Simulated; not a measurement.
# Molecular dynamics of H$_{4}$O$_{3}$Si

The input (input.yaml):

```yaml
crystal:
  periodic: [false, false, false]
  atoms:
    - { symbol: Si, position_ang: [-0.422278, -0.099431, 0.300729] }
    - { symbol: H, position_ang: [0.712378, 0.036001, 1.459661] }
    - { symbol: O, position_ang: [1.441005, 0.093397, 0.390964] }
    - { symbol: H, position_ang: [1.87273, -0.763452, 0.229172] }
    - { symbol: O, position_ang: [-0.919236, 0.998109, -0.838999] }
    - { symbol: H, position_ang: [-0.961831, 1.906603, -0.524913] }
    - { symbol: O, position_ang: [-0.527468, -1.564157, -0.49068] }
    - { symbol: H, position_ang: [-0.965599, -2.255573, 0.013366] }
basis:
  gaussian: { orbitals: def2-SVP }
hamiltonian:
  xc: pbe0
  dispersion: d4
md:
  timestep: 0.5
  n_steps: 200
  ensemble: nve
  temperature: 100.0
  initial_velocities: maxwell_boltzmann
  seed: 10308
```

Command:

```bash
$ dft run input.yaml --threads 1 --pin off --max-ram 2048MiB --backend cpu --events-out ev --progress --plain --runs-dir out
```

It starts at the highest image of a converged band. Of that band: The profile has 2 maxima (images 1, 5) with wells between them (image 2): this band takes more than one step, which may be the mechanism or a detour left from its start path. Neighbouring images differ by up to 3.3 eV, so the band resolves the path poorly. A vibrational analysis at the climbing image gives one clearly imaginary mode, 1457i cm⁻¹: a first-order saddle point.

Output, in part (step lines, the closing report, with atoms numbered from 0):

```
md step     0: t =     0.00 fs  T =   100.0 K  F+E_penalty+E_count = -14067.06554807 eV  E_kin = 0.077556 eV  conserved = -14066.98799207 eV  (25 SCF iters)
md step     1: t =     0.50 fs  T =    96.0 K  F+E_penalty+E_count = -14067.06235692 eV  E_kin = 0.074480 eV  conserved = -14066.98787665 eV  (26 SCF iters)
md step     2: t =     1.00 fs  T =    86.1 K  F+E_penalty+E_count = -14067.05439262 eV  E_kin = 0.066754 eV  conserved = -14066.98763890 eV  (26 SCF iters)
md step     3: t =     1.50 fs  T =    74.7 K  F+E_penalty+E_count = -14067.04529613 eV  E_kin = 0.057901 eV  conserved = -14066.98739526 eV  (26 SCF iters)
md step     4: t =     2.00 fs  T =    66.5 K  F+E_penalty+E_count = -14067.03885823 eV  E_kin = 0.051613 eV  conserved = -14066.98724502 eV  (26 SCF iters)
md step     5: t =     2.50 fs  T =    64.7 K  F+E_penalty+E_count = -14067.03743679 eV  E_kin = 0.050195 eV  conserved = -14066.98724160 eV  (26 SCF iters)
md step     6: t =     3.00 fs  T =    69.2 K  F+E_penalty+E_count = -14067.04108911 eV  E_kin = 0.053706 eV  conserved = -14066.98738293 eV  (27 SCF iters)
md step     7: t =     3.50 fs  T =    77.3 K  F+E_penalty+E_count = -14067.04759941 eV  E_kin = 0.059986 eV  conserved = -14066.98761389 eV  (26 SCF iters)
[... lines left out ...]
Total energy: -14067.86162732 eV, -516.9843792650 hartree
Atom 0 at    -1.453387    -0.219058     0.079844 Å, force    -0.324927     0.679403    -0.086139 eV/Å
Atom 1 at     1.973931     0.535288    -0.074438 Å, force    -0.310724     0.438422    -0.078284 eV/Å
Atom 2 at     2.605978    -0.134896     0.181761 Å, force    -0.794090    -2.197149    -1.053468 eV/Å
Atom 3 at     2.170122    -0.942659    -0.259488 Å, force     0.977079     1.825744     1.150260 eV/Å
Atom 4 at    -0.727422     1.120694    -0.606512 Å, force     0.127934    -0.108177     0.169851 eV/Å
Atom 5 at    -1.272148     1.915850    -0.602552 Å, force     0.022147    -0.007885    -0.022838 eV/Å
Atom 6 at    -0.175521    -1.278288    -0.002097 Å, force     0.235583     0.577396    -0.365982 eV/Å
Atom 7 at    -0.606415    -2.111354     0.143705 Å, force     0.066997    -1.207755     0.286600 eV/Å
Dipole moment:    -0.801391    -0.031663    -0.159662 e Å
```

The steps, from the saved trajectory:

```tsv
time (fs)	T (K)	potential energy less start (eV)	conserved less start (meV/atom)
0	100	0.000	0.00
3	69	0.024	0.08
6	62	0.030	0.09
9	142	-0.032	0.05
12	367	-0.207	0.02
15	609	-0.393	0.14
18	875	-0.601	-0.07
21	1038	-0.728	-0.03
24	1153	-0.815	0.19
27	1237	-0.882	-0.05
30	1266	-0.905	-0.06
33	1234	-0.878	0.18
36	1242	-0.886	0.00
39	1280	-0.916	-0.11
42	1261	-0.899	0.12
45	1287	-0.920	0.03
48	1351	-0.971	-0.14
51	1301	-0.931	0.02
54	1198	-0.851	0.06
57	1226	-0.874	-0.13
60	1196	-0.850	-0.02
63	1114	-0.786	0.05
66	1107	-0.782	-0.12
69	1019	-0.713	-0.03
72	930	-0.643	0.06
75	998	-0.697	-0.04
78	1056	-0.741	0.01
81	1140	-0.807	0.03
84	1255	-0.896	-0.01
87	1274	-0.910	0.04
90	1261	-0.901	0.01
93	1263	-0.903	-0.04
96	1185	-0.841	0.04
99	1141	-0.807	0.04
```

All steps were run. The conserved energy stayed within 0.22 meV per atom of its start (net change 0.045 meV per atom), so the integration is sound. The kinetic energy rose, since the run started high on the potential surface and went downhill. It ends in pieces (H2O + H2O2Si), so much of that is their flight and rotation, not heat. A run of 0.1 ps of so small a system gives no equilibrium averages. The orbitals stay closed-shell, which can raise the energy where a bond breaks towards radicals; this wasn't checked here.

Between its relaxed ends the band would form H2–O3 and break Si1–H2, Si1–O3. These pairs go: H2–O3 1.29 → 0.96 Å, Si1–H2 1.63 → 3.51 Å, Si1–O3 1.88 → 4.06 Å. In the last frame they stand as after the step (other bonds may differ from the relaxed reactants and products). It ends as H2O + H2O2Si. Pairs count as bonded within 1.25 times the sum of covalent radii (0.12 Å more for H–H).

Last frame:

```xyz
8
Properties=species:S:1:pos:R:3
Si -1.453 -0.219 0.080
H 1.974 0.535 -0.074
O 2.606 -0.135 0.182
H 2.170 -0.943 -0.260
O -0.727 1.121 -0.607
H -1.272 1.916 -0.603
O -0.175 -1.278 -0.002
H -0.606 -2.111 0.144
```

The run took 6.3 min on 1 thread of Arm Neoverse V2 (shared host), peak memory 0.15 GiB.
